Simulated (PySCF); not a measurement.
## Nonlinear optical response: SMILES CN(C)c1ccc[cH-]1, [C$_{7}$H$_{10}$N]-, charge -1

Geometry (Å), atoms numbered from 1 in this order:
```xyz
18

C    -1.5192    1.3640   -0.4465
N    -0.9686    0.0407   -0.3544
C    -1.7724   -0.8246    0.4630
C     0.4341    0.0065   -0.0454
C     1.0510    0.4450    1.1530
C     2.4383    0.2229    1.0212
C     2.6769   -0.3491   -0.2483
C     1.4370   -0.4832   -0.9090
H    -1.5778    1.9021    0.5313
H    -2.5474    1.3347   -0.8612
H    -0.8939    1.9739   -1.1150
H    -2.8058   -0.8931    0.0664
H    -1.3353   -1.8341    0.4653
H    -1.8530   -0.4983    1.5289
H     0.5435    0.8767    2.0213
H     3.1984    0.4549    1.7747
H     3.6538   -0.6372   -0.6497
H     1.2566   -0.8886   -1.9085
```

Total charge -1.

Method used: quadratic response CAM-B3LYP/aug-cc-pVDZ first hyperpolarisability, Taylor convention, gas phase in PySCF 2.14.0. Geometry: PBE0-D3(BJ)/def2-SVP.

For a gas-phase anion, states above the detachment energy (about 1.5 eV, taken as minus the energy of the highest occupied orbital) lie in the continuum and depend on the basis.

**Question.** What is the first hyperpolarisability, and how does it disperse?

**Answer.** In au, Taylor convention; the vector part is βᵢ = ⅓ Σⱼ (βᵢⱼⱼ + βⱼᵢⱼ + βⱼⱼᵢ):
```tsv
process	λ (nm)	β vector norm	β HRS	depolarisation ratio
static β(0;0,0)	∞	696.3	289.3	4.94
second harmonic β(−2ω;ω,ω)	1907	876.0	366.4	4.48
Pockels β(−ω;ω,0)	1907	748.6	–	–
second harmonic β(−2ω;ω,ω)	1064	1760.4	759.9	3.14
Pockels β(−ω;ω,0)	1064	891.4	–	–
```

**Question.** Which lowest excitations and polarisabilities go with it?

**Answer.** S1 2.72 eV (f = 0.000); S2 2.83 eV (f = 0.000); S3 2.94 eV (f = 0.021); isotropic α 116.8 au static, 117.7 au at 1907 nm, 119.6 au at 1064 nm, 120.3 au at 953.5 nm, 132.5 au at 532 nm.

The PySCF run behind this (18 atoms in its input) took 72 s on one thread of Arm Neoverse V2, with a peak memory of 1.1 GiB. The host was shared, so the time is rough.
